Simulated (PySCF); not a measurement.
**Question.** Write Cartesian coordinates for `[CH3][Ge]([F])([F])[GeH3]` as optimised with PBE0-D3(BJ)/def2-SVP.

**Answer.** 
```
atom  x, y, z in Å
C1    -1.801   -0.503    0.269
Ge2   -0.288    0.632   -0.118
F3    -0.347    1.976    0.990
F4    -0.573    1.370   -1.672
Ge5    1.979   -0.205   -0.127
H6    -1.865   -1.313   -0.472
H7    -1.697   -0.940    1.273
H8    -2.721    0.098    0.229
H9     2.095   -1.333   -1.165
H10    2.930    0.943   -0.491
H11    2.325   -0.755    1.266
```

Orientation and origin are arbitrary. Atoms count from 1 in this order. Ge5 (germanium bonded to Ge and 3 H) is tetrahedral (angles from 108.9° to 110.1°). Ge2 (germanium bonded to C, 2 F and Ge) is distorted tetrahedral (angles from 103.6° to 122.2°).

Bonds between heavy atoms (Å): C1–Ge2 1.930, Ge2–F3 1.743, Ge2–F4 1.743, Ge2–Ge5 2.417.

Computed with PBE0-D3(BJ)/def2-SVP geometry optimisation, gas phase in PySCF 2.14.0.

Point group: Cs (tolerance 0.08 Å). Whether it is a minimum is left open (no frequencies).

On one thread, Arm Neoverse V2 (aarch64), shared host, this took 2.7 min of wall time and 0.53 GiB of memory at its peak. That covers the optimisation of the geometry.
